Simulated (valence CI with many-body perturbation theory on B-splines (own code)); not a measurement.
Forbidden lines of Fm95+

Calculated by valence CI with perturbative core correlation (CI+MBPT): three valence electrons over a frozen Dirac-Fock core [He], radial functions for each j: 11 s, 11 p, 9 d, 7 f, 5 g, 2 h, 1 i, with the one-electron correlation potential Σ1, the two-electron term Σ2, the three-electron term Σ3, Breit, model QED; selected CI, second order for the rest (own B-spline code, finite nucleus).

No measured spectrum was set against this ion. As an estimate, large intervals hold to a few tenths of a per cent, small ones and those within an open d or f shell to about a per cent.

Lines 1 to 43 of 43 in falling wavelength, among levels below 252730 × 10³ cm⁻¹, chosen from the decays that carry over 1 % of a level's rate. Wavelengths and rates use the calculated energies. Electric multipoles are in the length gauge, E1 and E2 with the static RPA response of the core. S is in atomic units (e²a₀⁴ for E2 and M2, e²a₀⁶ for E3), for M1 in squared Bohr magnetons. Weak lines are less certain than strong ones. Lines between different terms over intervals too small for the method are left out, as are lines whose strength nearly cancels. The highest levels of a list are the least certain.

Levels are named by their leading jj configuration (3d3/2^4 stands for four electrons in 3d with j = 3/2), which in mixed levels can hold well under half, so a name can repeat and another be missing. Letters in brackets count levels of one name in rising energy.

| λ vac (Å) | Upper | Lower | Type | A (s⁻¹) | S (a.u.) |
| --- | --- | --- | --- | --- | --- |
| 2.042 | (2s 2p1/2 2p3/2) J=3/2 [a] | (2s 2p1/2^2) J=1/2 | M1 | 1.11e+12 | 1.40e+00 |
| 2.028 | (2s 2p1/2 2p3/2) J=5/2 | (2s 2p1/2^2) J=1/2 | E2 | 2.62e+10 | 4.81e-06 |
| 2.005 | (2s 2p3/2 3p3/2) J=7/2 | (2s 2p1/2 3p3/2) J=5/2 | M1 | 9.92e+11 | 2.37e+00 |
| 2.002 | (2s 2p3/2^2) J=5/2 | (2s 2p1/2 2p3/2) J=5/2 | M1 | 9.24e+11 | 1.65e+00 |
| 1.996 | (2s^2 2p3/2) J=3/2 | (2s^2 2p1/2) J=1/2 | M1 | 9.74e+11 | 1.15e+00 |
| 1.996 | (2s^2 2p3/2) J=3/2 | (2s^2 2p1/2) J=1/2 | E2 | 3.43e+10 | 3.88e-06 |
| 1.883 | (2s 2p1/2 2p3/2) J=5/2 | (2s^2 2p1/2) J=1/2 | M2 | 5.48e+09 | 6.95e-07 |
| 0.7588 | (2s 2p1/2 3p1/2) J=1/2 [a] | (2s 2p1/2 2p3/2) J=3/2 [a] | E2 | 1.35e+13 | 6.08e-06 |
| 0.7568 | (2s 2p3/2 3p1/2) J=3/2 [a] | (2s 2p3/2^2) J=5/2 | E2 | 8.27e+12 | 7.33e-06 |
| 0.7568 | (2s^2 3p1/2) J=1/2 | (2s^2 2p3/2) J=3/2 | E2 | 1.74e+13 | 7.69e-06 |
| 0.7568 | (2s^2 3p1/2) J=1/2 | (2s^2 2p3/2) J=3/2 | M1 | 1.56e+12 | 5.02e-02 |
| 0.6883 | (2s 2p3/2 3p3/2) J=7/2 | (2s 2p3/2^2) J=3/2 | E2 | 7.20e+11 | 7.95e-07 |
| 0.6861 | (2s 2p1/2 3p3/2) J=5/2 | (2s 2p1/2 2p3/2) J=3/2 [b] | E2 | 2.47e+12 | 2.01e-06 |
| 0.6818 | (2s 2p3/2 3p3/2) J=7/2 | (2s 2p3/2^2) J=5/2 | E2 | 6.90e+12 | 7.26e-06 |
| 0.6815 | (2s 2p1/2 3p3/2) J=5/2 | (2s 2p1/2 2p3/2) J=5/2 | E2 | 5.37e+12 | 4.23e-06 |
| 0.6813 | (2s 2p1/2 3p3/2) J=3/2 [a] | (2s 2p1/2 2p3/2) J=3/2 [a] | E2 | 7.08e+12 | 3.71e-06 |
| 0.6811 | (2s 2p3/2 3p3/2) J=1/2 [b] | (2s 2p3/2^2) J=3/2 | E2 | 1.21e+13 | 3.17e-06 |
| 0.6805 | (2s^2 3p3/2) J=3/2 | (2s^2 2p3/2) J=3/2 | E2 | 9.70e+12 | 5.06e-06 |
| 0.6799 | (2s 2p1/2 3p3/2) J=5/2 | (2s 2p1/2 2p3/2) J=3/2 [a] | E2 | 1.02e+12 | 7.97e-07 |
| 0.6748 | (2s 2p3/2 3p3/2) J=1/2 [b] | (2s 2p3/2^2) J=5/2 | E2 | 3.61e+12 | 9.03e-07 |
| 0.5108 | (2s 2p1/2 3p3/2) J=3/2 [a] | (2s 2p1/2^2) J=1/2 | E2 | 4.74e+12 | 5.89e-07 |
| 0.5101 | (2s 2p1/2 3p3/2) J=5/2 | (2s 2p1/2^2) J=1/2 | E2 | 9.44e+12 | 1.75e-06 |
| 0.5086 | (2s 2p3/2 3p3/2) J=7/2 | (2s 2p1/2 2p3/2) J=5/2 | E2 | 4.79e+12 | 1.16e-06 |
| 0.5086 | (2s 2p3/2 3p3/2) J=7/2 | (2s 2p1/2 2p3/2) J=5/2 | M1 | 8.68e+11 | 3.38e-02 |
| 0.5077 | (2s 2p3/2 3p3/2) J=7/2 | (2s 2p1/2 2p3/2) J=3/2 [a] | E2 | 8.15e+12 | 1.97e-06 |
| 0.5075 | (2s^2 3p3/2) J=3/2 | (2s^2 2p1/2) J=1/2 | E2 | 1.25e+13 | 1.51e-06 |
| 0.5075 | (2s^2 3p3/2) J=3/2 | (2s^2 2p1/2) J=1/2 | M1 | 8.45e+11 | 1.64e-02 |
| 0.5072 | (2s 2p3/2 3p3/2) J=1/2 [b] | (2s 2p1/2 2p3/2) J=3/2 [b] | E2 | 1.13e+13 | 6.79e-07 |
| 0.5030 | (2s 2p1/2 4p3/2) J=5/2 | (2s 2p1/2 2p3/2) J=5/2 | E2 | 2.67e+12 | 4.61e-07 |
| 0.5024 | (2s^2 4p3/2) J=3/2 | (2s^2 2p3/2) J=3/2 | E2 | 4.39e+12 | 5.02e-07 |
| 0.4998 | (2s 2p1/2 3d3/2) J=3/2 [a] | (2s^2 2p1/2) J=1/2 | E2 | 2.10e+13 | 2.34e-06 |
| 0.4990 | (2s 2p1/2 3d3/2) J=5/2 | (2s^2 2p1/2) J=1/2 | E2 | 6.50e+13 | 1.08e-05 |
| 0.4987 | (2p1/2^2 3d3/2) J=3/2 | (2s 2p1/2^2) J=1/2 | E2 | 8.74e+13 | 9.63e-06 |
| 0.4980 | (2s^2 4f5/2) J=5/2 | (2s^2 2p3/2) J=3/2 | E2 | 1.98e+13 | 3.25e-06 |
| 0.4962 | (2s^2 4f7/2) J=7/2 | (2s^2 2p3/2) J=3/2 | E2 | 5.22e+13 | 1.12e-05 |
| 0.4908 | (2p1/2^2 3p3/2) J=3/2 | (2s^2 2p1/2) J=1/2 | E2 | 3.31e+13 | 3.37e-06 |
| 0.4902 | (2s 2p1/2 3d5/2) J=5/2 [b] | (2s^2 2p1/2) J=1/2 | E2 | 9.13e+13 | 1.38e-05 |
| 0.4901 | (2p1/2^2 3d5/2) J=5/2 | (2s 2p1/2^2) J=1/2 | E2 | 8.78e+13 | 1.33e-05 |
| 0.4899 | (2s 2p1/2 3d5/2) J=3/2 | (2s^2 2p1/2) J=1/2 | E2 | 7.98e+13 | 8.04e-06 |
| 0.4030 | (2s 2p1/2 4p3/2) J=5/2 | (2s 2p1/2^2) J=1/2 | E2 | 4.58e+12 | 2.61e-07 |
| 0.4014 | (2s^2 4p3/2) J=3/2 | (2s^2 2p1/2) J=1/2 | E2 | 5.71e+12 | 2.12e-07 |
| 0.3985 | (2s^2 4f5/2) J=5/2 | (2s^2 2p1/2) J=1/2 | E2 | 3.17e+13 | 1.71e-06 |
| 0.3966 | (2s 2p1/2 4d3/2) J=5/2 | (2s^2 2p1/2) J=1/2 | E2 | 1.44e+13 | 7.58e-07 |

The calculation behind this took 2.3 min of wall time on one thread of Arm Neoverse V1. The host was shared with other jobs, which can slow a run.
